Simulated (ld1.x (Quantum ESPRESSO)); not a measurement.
## Building the RRKJ potential for tin (Sn) (PBE, scalar-relativistic).

Input for ld1.x (Quantum ESPRESSO) 7.5:

```
&input
   title='Sn', zed=50., rel=1, dft='PBE', iswitch=3,
   config='[Kr] 4d10 5s2 5p0',
   nld=3, rlderiv=2.15, eminld=-10.0, emaxld=5.0, deld=0.04
 /
 &inputp
   pseudotype=2, tm=.false., lloc=0,
   nlcc=.false.,
   file_pseudopw='Sn.UPF', file_wfcaegen='ae.wfc', file_wfcncgen='nc.wfc', file_beta='beta', file_chi='chi'
 /
3
4P  2  1   6.00   0.00  1.30  1.30  0.0
4D  3  2  10.00   0.00  1.00  1.00  0.0
5S  1  0   2.00   0.00  1.95  1.95  0.0
 &test
   configts(1)='4p6 4d10 5s2 5p0'
 /
```

Command:

```bash
ld1.x < Sn.in > Sn.out
```

Resulting log (shortened: banner, matrices, multipoles, cross overlaps and the repeated all-electron block are left out):

```
Program LD1 v.7.5
     --------------------------- All-electron run ----------------------------

     Sn
     scalar relativistic calculation

     atomic number is 50.00
     dft =PBE   lsd =0 sic =0 latt =0  beta=0.20 tr2=1.0E-14
     Exchange-correlation= PBE
                           (   1   4   3   4   0   0   0)
     mesh =1243 r(mesh) = 100.78374 a.u. xmin = -7.00 dx = 0.01250
     1 Ry =  13.60569312 eV, c = 137.03599908

     n l     nl                  e(Ry)          e(Ha)          e(eV)
     1 0     1S 1( 2.00)     -2133.8080     -1066.9040    -29031.9369
     2 0     2S 1( 2.00)      -323.2215      -161.6108     -4397.6527
     2 1     2P 1( 6.00)      -290.2836      -145.1418     -3949.5100
     3 0     3S 1( 2.00)       -63.4117       -31.7058      -862.7597
     3 1     3P 1( 6.00)       -52.6487       -26.3243      -716.3216
     4 0     4S 1( 2.00)       -11.1266        -5.5633      -151.3854
     4 1     4P 1( 6.00)        -7.8756        -3.9378      -107.1526
     3 2     3D 1(10.00)       -36.0828       -18.0414      -490.9322
     4 2     4D 1(10.00)        -3.1758        -1.5879       -43.2083
     5 0     5S 1( 2.00)        -1.9176        -0.9588       -26.0907
     5 1     5P 1( 0.00)        -1.3077        -0.6538       -17.7915

     final scf error:  5.0E-15 reached in  22 iterations

     Etot =  -12352.880119 Ry,   -6176.440059 Ha, -168069.496084 eV

     Ekin =   12897.704666 Ry,    6448.852333 Ha,  175482.211679 eV
     Encl =  -29810.617128 Ry,  -14905.308564 Ha, -405594.108456 eV
     Eh   =    4888.687094 Ry,    2444.343547 Ha,   66513.976379 eV
     Exc  =    -328.654751 Ry,    -164.327375 Ha,   -4471.575685 eV

     normalization and overlap integrals

     s(1S/1S) =  1.000000  <r> =   0.0291  <r2> =    0.0011  r(max) =   0.0188
     s(2S/2S) =  1.000000  <r> =   0.1255  <r2> =    0.0186  r(max) =   0.1054
     s(2P/2P) =  1.000000  <r> =   0.1096  <r2> =    0.0147  r(max) =   0.0853
     s(3S/3S) =  1.000000  <r> =   0.3393  <r2> =    0.1317  r(max) =   0.3090
     s(3P/3P) =  1.000000  <r> =   0.3377  <r2> =    0.1323  r(max) =   0.3013
     s(4S/4S) =  1.000000  <r> =   0.8185  <r2> =    0.7581  r(max) =   0.7412
     s(4P/4P) =  1.000000  <r> =   0.8856  <r2> =    0.8962  r(max) =   0.7890
     s(3D/3D) =  1.000000  <r> =   0.3146  <r2> =    0.1175  r(max) =   0.2498
     s(4D/4D) =  1.000000  <r> =   1.0912  <r2> =    1.4108  r(max) =   0.8829
     s(5S/5S) =  1.000000  <r> =   2.2162  <r2> =    5.5337  r(max) =   1.9406
     s(5P/5P) =  1.000000  <r> =   2.6767  <r2> =    8.1050  r(max) =   2.3117

     ------------------------ End of All-electron run ------------------------

     --------------------- Generating NC pseudopotential ---------------------

      Generating local pot.: lloc=0, matching radius rcloc =   1.9500

      Wfc   4P  rcut= 1.301  Estimated cut-off energy=      108.35 Ry
      This function has    0 nodes for 0 < r <    1.301

      Wfc   4D  rcut= 0.988  Estimated cut-off energy=      236.81 Ry
      This function has    0 nodes for 0 < r <    0.988

     ------------------- End of pseudopotential generation -------------------

     Computing logarithmic derivative in   2.15814
     Message from routine run_pseudo:
     Warning: convergence not achieved
     Computing logarithmic derivative in   2.15814
     Computing the partial wave expansion
       no projector for channel:   0
     R is outside the sphere for l=    1 j= 0.00
     R is outside the sphere for l=    2 j= 0.00

     ---------------------- Testing the pseudopotential ----------------------

     Sn
     scalar relativistic calculation

     atomic number is 50.00   valence charge is 20.00
     dft =PBE   lsd =0 sic =0 latt =0  beta=0.20 tr2=1.0E-14
     mesh =1243 r(mesh) = 100.78374 xmin = -7.00 dx = 0.01250

     n l     nl             e AE (Ry)        e PS (Ry)    De AE-PS (Ry)
     2 1     4P   1( 6.00)       -7.87557       -7.87557       -0.00000
     3 2     4D   1(10.00)       -3.17575       -3.17575        0.00000
     1 0     5S   1( 2.00)       -1.91763       -1.91764        0.00001
     3 1     5P   1( 0.00)       -1.30765       -1.13694       -0.17071  !

     eps = 1.2E-11  iter =201

     Etot =  -12352.880119 Ry,   -6176.440059 Ha, -168069.496084 eV
     Etotps =  -333.908317 Ry,    -166.954158 Ha,   -4543.054087 eV

     Ekin =     144.775476 Ry,      72.387738 Ha,    1969.770694 eV
     Encl =    -479.054822 Ry,    -239.527411 Ha,   -6517.872899 eV
     Ehrt =     259.894992 Ry,     129.947496 Ha,    3536.051510 eV
     Ecxc =     -29.217032 Ry,     -14.608516 Ha,    -397.517973 eV
     Epseu=    -230.306930 Ry,    -115.153465 Ha,   -3133.485418 eV

     ---------------------- End of pseudopotential test ----------------------
```

Generation and configuration tests took about 4 s on one core of a shared server CPU.

Transferability test of the new file with ld1.x, input:

```
&input
   title='Sn', zed=50., rel=1, dft='PBE', iswitch=2,
   config='[Kr] 4d10 5s2 5p0'
 /
 &test
   file_pseudo='Sn.UPF', nconf=8,
   configts(1)='4p6 4d10 5s2 5p0',
   configts(2)='4p6 4d10 5s2 5p2',
   configts(3)='4p6 4d10 5s2 5p1',
   configts(4)='4p6 4d10 5s1 5p0',
   configts(5)='4p6 4d10 5s0 5p4',
   configts(6)='4p6 4d10 5s1 5p2',
   configts(7)='4p6 4d10 5s1 5p3',
   configts(8)='4p6 4d9 5s2 5p2'
 /
```

```bash
ld1.x < Sn.test.in > Sn.test.out
```

Pseudopotential blocks of its output, shortened (energy terms left out; the distinct warnings before each block abridged to one line each):

```
     Warning: convergence not achieved
     ---------------------- Testing the pseudopotential ----------------------

     n l     nl             e AE (Ry)        e PS (Ry)    De AE-PS (Ry)
     2 1     4P   1( 6.00)       -7.87557       -7.87557       -0.00000
     3 2     4D   1(10.00)       -3.17575       -3.17575        0.00000
     1 0     5S   1( 2.00)       -1.91763       -1.91764        0.00001
     3 1     5P   1( 0.00)       -1.30765       -1.13694       -0.17071  !

     eps = 9.9E-12  iter =201

     Etot =  -12352.880119 Ry,   -6176.440059 Ha, -168069.496083 eV
     Etotps =  -333.908317 Ry,    -166.954158 Ha,   -4543.054087 eV

     ---------------------- End of pseudopotential test ----------------------

          Warning: convergence not achieved
     Warning: n=2, l=1 expected 0 nodes, found 1
     ---------------------- Testing the pseudopotential ----------------------

     n l     nl             e AE (Ry)        e PS (Ry)    De AE-PS (Ry)
     2 1     4P   1( 6.00)       -6.59284       -6.73820        0.14537  !
     3 2     4D   1(10.00)       -1.89914       -2.03971        0.14057  !
     1 0     5S   1( 2.00)       -0.77532       -0.86652        0.09119  !
     3 1     5P   1( 2.00)       -0.27151       -0.23405       -0.03746  !

     eps = 1.5E-11  iter =201

     Etot =  -12354.410875 Ry,   -6177.205437 Ha, -168090.323077 eV
     Etotps =  -335.240162 Ry,    -167.620081 Ha,   -4561.174773 eV
     dEtot_ae =      -1.530756 Ry
     dEtot_ps =      -1.331846 Ry,   Delta E=      -0.198910 Ry

     ---------------------- End of pseudopotential test ----------------------

          Warning: convergence not achieved
     ---------------------- Testing the pseudopotential ----------------------

     n l     nl             e AE (Ry)        e PS (Ry)    De AE-PS (Ry)
     2 1     4P   1( 6.00)       -7.18006       -7.25945        0.07938  !
     3 2     4D   1(10.00)       -2.48469       -2.56080        0.07611  !
     1 0     5S   1( 2.00)       -1.30909       -1.35696        0.04787  !
     3 1     5P   1( 1.00)       -0.75374       -0.65622       -0.09752  !

     eps = 1.0E-10  iter =201

     Etot =  -12353.905608 Ry,   -6176.952804 Ha, -168083.448573 eV
     Etotps =  -334.801273 Ry,    -167.400636 Ha,   -4555.203377 eV
     dEtot_ae =      -1.025489 Ry
     dEtot_ps =      -0.892956 Ry,   Delta E=      -0.132533 Ry

     ---------------------- End of pseudopotential test ----------------------

          Warning: convergence not achieved
     ---------------------- Testing the pseudopotential ----------------------

     n l     nl             e AE (Ry)        e PS (Ry)    De AE-PS (Ry)
     2 1     4P   1( 6.00)       -8.76001       -8.75155       -0.00846  !
     3 2     4D   1(10.00)       -4.04706       -4.04198       -0.00509  !
     1 0     5S   1( 1.00)       -2.64311       -2.64362        0.00051
     3 1     5P   1( 0.00)       -1.96962       -1.74585       -0.22377  !

     eps = 6.2E-11  iter =201

     Etot =  -12350.603760 Ry,   -6175.301880 Ha, -168038.524645 eV
     Etotps =  -331.631339 Ry,    -165.815670 Ha,   -4512.074231 eV
     dEtot_ae =       2.276359 Ry
     dEtot_ps =       2.276977 Ry,   Delta E=      -0.000619 Ry

     ---------------------- End of pseudopotential test ----------------------

          ---------------------- Testing the pseudopotential ----------------------

     n l     nl             e AE (Ry)        e PS (Ry)    De AE-PS (Ry)
     2 1     4P   1( 6.00)       -6.81253       -7.08404        0.27151  !
     3 2     4D   1(10.00)       -2.10929       -2.37350        0.26421  !
     1 0     5S   1( 0.00)       -0.89659       -1.05972        0.16313  !
     3 1     5P   1( 4.00)       -0.35892       -0.34217       -0.01675  !

     eps = 7.4E-15  iter = 19

     Etot =  -12353.368240 Ry,   -6176.684120 Ha, -168076.137310 eV
     Etotps =  -333.888443 Ry,    -166.944221 Ha,   -4542.783692 eV
     dEtot_ae =      -0.488121 Ry
     dEtot_ps =       0.019874 Ry,   Delta E=      -0.507995 Ry

     ---------------------- End of pseudopotential test ----------------------

          Warning: convergence not achieved
     ---------------------- Testing the pseudopotential ----------------------

     n l     nl             e AE (Ry)        e PS (Ry)    De AE-PS (Ry)
     2 1     4P   1( 6.00)       -7.29346       -7.44449        0.15103  !
     3 2     4D   1(10.00)       -2.59312       -2.73981        0.14669  !
     1 0     5S   1( 1.00)       -1.37450       -1.46676        0.09226  !
     3 1     5P   1( 2.00)       -0.80556       -0.72841       -0.07714  !

     eps = 6.0E-11  iter =201

     Etot =  -12353.343403 Ry,   -6176.671702 Ha, -168075.799389 eV
     Etotps =  -334.081548 Ry,    -167.040774 Ha,   -4545.411024 eV
     dEtot_ae =      -0.463284 Ry
     dEtot_ps =      -0.173232 Ry,   Delta E=      -0.290053 Ry

     ---------------------- End of pseudopotential test ----------------------

          Warning: convergence not achieved
     ---------------------- Testing the pseudopotential ----------------------

     n l     nl             e AE (Ry)        e PS (Ry)    De AE-PS (Ry)
     2 1     4P   1( 6.00)       -6.70622       -6.91383        0.20761  !
     3 2     4D   1(10.00)       -2.00782       -2.20971        0.20188  !
     1 0     5S   1( 1.00)       -0.83895       -0.96686        0.12791  !
     3 1     5P   1( 3.00)       -0.31727       -0.29057       -0.02669  !

     eps = 4.4E-10  iter =201

     Etot =  -12353.897991 Ry,   -6176.948995 Ha, -168083.344936 eV
     Etotps =  -334.585511 Ry,    -167.292756 Ha,   -4552.267791 eV
     dEtot_ae =      -1.017872 Ry
     dEtot_ps =      -0.677195 Ry,   Delta E=      -0.340677 Ry

     ---------------------- End of pseudopotential test ----------------------

          Warning: convergence not achieved
     ---------------------- Testing the pseudopotential ----------------------

     n l     nl             e AE (Ry)        e PS (Ry)    De AE-PS (Ry)
     2 1     4P   1( 6.00)       -7.69433       -7.90781        0.21349  !
     3 2     4D   1( 9.00)       -2.93573       -3.12828        0.19255  !
     1 0     5S   1( 2.00)       -1.48133       -1.57742        0.09609  !
     3 1     5P   1( 2.00)       -0.87023       -0.76789       -0.10235  !

     eps = 1.3E-11  iter =201

     Etot =  -12352.008099 Ry,   -6176.004049 Ha, -168057.631642 eV
     Etotps =  -332.670550 Ry,    -166.335275 Ha,   -4526.213418 eV
     dEtot_ae =       0.872020 Ry
     dEtot_ps =       1.237766 Ry,   Delta E=      -0.365746 Ry

     ---------------------- End of pseudopotential test ----------------------
```
